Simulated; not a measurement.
`C=C[Si@@H](O)O[Si@@H](C)O` + `O[Si](O)(O)O` → `C=CO[Si](O)(O)O` + `C[SiH](O)O[SiH2]O`  (substitution at a C–Si bond)

Gas-phase electronic energies from the program, PBE0-D4/def2-TZVP geometries. CBS: MP2 limit from def2 TZ/QZ plus the TZ coupled-cluster correction, frozen cores. This one scheme is used for every species. DFT in def2-TZVPP. B3LYP here is the variant with VWN-RPA as its local correlation; programs differ in this. One conformer a species, not always the lowest.

```json
{"level": "PBE-D4", "ΔE (kJ/mol)": "69.9", "difference from CCSD(T)/CBS": "-11.0"}
{"level": "r2SCAN-D4", "ΔE (kJ/mol)": "72.5", "difference from CCSD(T)/CBS": "-8.4"}
{"level": "PBE0-D4", "ΔE (kJ/mol)": "73.4", "difference from CCSD(T)/CBS": "-7.5"}
{"level": "B3LYP-D4", "ΔE (kJ/mol)": "69.6", "difference from CCSD(T)/CBS": "-11.3"}
{"level": "ωB97X-V", "ΔE (kJ/mol)": "70.9", "difference from CCSD(T)/CBS": "-10.0"}
{"level": "B2PLYP", "ΔE (kJ/mol)": "74.1", "difference from CCSD(T)/CBS": "-6.8"}
{"level": "PBE", "ΔE (kJ/mol)": "69.7", "difference from CCSD(T)/CBS": "-11.2"}
{"level": "PBE0", "ΔE (kJ/mol)": "73.2", "difference from CCSD(T)/CBS": "-7.7"}
{"level": "HF/def2-TZVPP", "ΔE (kJ/mol)": "69.7", "difference from CCSD(T)/CBS": "-11.2"}
{"level": "MP2/def2-TZVPP", "ΔE (kJ/mol)": "82.4", "difference from CCSD(T)/CBS": "1.5"}
{"level": "CCSD/def2-TZVPP", "ΔE (kJ/mol)": "78.2", "difference from CCSD(T)/CBS": "-2.7"}
{"level": "CCSD(T)/def2-TZVPP", "ΔE (kJ/mol)": "78.2", "difference from CCSD(T)/CBS": "-2.7"}
{"level": "HF/def2-QZVPP", "ΔE (kJ/mol)": "69.0", "difference from CCSD(T)/CBS": "-11.9"}
{"level": "MP2/def2-QZVPP", "ΔE (kJ/mol)": "83.7", "difference from CCSD(T)/CBS": "2.8"}
{"level": "SCS-MP2/def2-QZVPP", "ΔE (kJ/mol)": "79.4", "difference from CCSD(T)/CBS": "-1.5"}
{"level": "HF/CBS(def2)", "ΔE (kJ/mol)": "68.9", "difference from CCSD(T)/CBS": "-12.0"}
{"level": "CCSD(T)/CBS", "ΔE (kJ/mol)": "80.9", "difference from CCSD(T)/CBS": "0"}
```

Largest T1 diagnostic among the species: 0.012.

In def2-TZVPP, CCSD(T) changes the Hartree–Fock value by +8.6 kJ/mol (the triples alone add +0.1 kJ/mol) and MP2 changes it by +12.8 kJ/mol. From PBE to PBE0 (25 % exact exchange), in def2-TZVPP and without D4, ΔE moves by +3.4 kJ/mol.

CCSD(T)/CBS has its own doubt, a few kJ/mol and more with outer-core shells, so smaller differences from it don't rank the levels.

Wall times of runs on species here (9 to 18 atoms): PBE0-D4/def2-TZVPP single point (4 runs), 2.9 to 5 s each on 2 to 3 threads, plus one NVIDIA H100 GPU for 3 of the runs; r2SCAN-D4/def2-TZVPP single point (4 runs), 3.3 to 7 s each on 2 to 3 threads, plus one NVIDIA H100 GPU for 3 of the runs; wB97X-V/def2-TZVPP single point (4 runs), 4 to 13 s each on 2 to 3 threads, plus one NVIDIA H100 GPU for 3 of the runs; MP2/def2-QZVPP single point (3 runs), 5.5 to 6.5 s each on one NVIDIA H100 GPU, with 2 to 3 threads; CCSD(T)/def2-QZVPP single point, 34 s on one NVIDIA H100 GPU, with 2 threads; PBE0-D4/def2-TZVP vibrational analysis, 4.1 min on 2 threads. The processor was AMD EPYC 7R13 (where recorded). Some hosts and some GPUs were shared, and the program was a development build.
